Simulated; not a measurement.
Values are calculated unless marked as measured or tabulated.
No, configuration [Rn] 5f13 7s2 7p1 (not the ground configuration). Code: a radial shooting solver on a logarithmic mesh with Libxc functionals. Model: scalar-relativistic Kohn-Sham, r2SCAN, spin-polarised, spherical densities, finite nucleus; open shells are filled with parallel spins first (spin-orbit coupling, left out, can overturn this in heavy ions); meta-GGA in the generalised Kohn-Sham scheme; Fermi nuclear charge, rms radius 5.9 fm (estimated from 0.836 A^(1/3) + 0.57 fm).

X-ray form factor f0, the Fourier transform of the density (f0(0) = 102):

| sin(theta)/lambda (1/angstrom) | f0 (electrons) |
|---|---|
| 0.05 | 100.271 |
| 0.1 | 96.442 |
| 0.15 | 92.023 |
| 0.2 | 87.381 |
| 0.25 | 82.618 |
| 0.3 | 77.893 |
| 0.4 | 69.160 |
| 0.5 | 61.829 |
| 0.6 | 55.829 |
| 0.8 | 46.692 |
| 1 | 40.033 |
| 1.25 | 33.768 |
| 1.5 | 28.760 |
| 2 | 20.995 |

Cost: the calculation behind this needed 0.46 s (wall time) on one thread (processor not recorded).
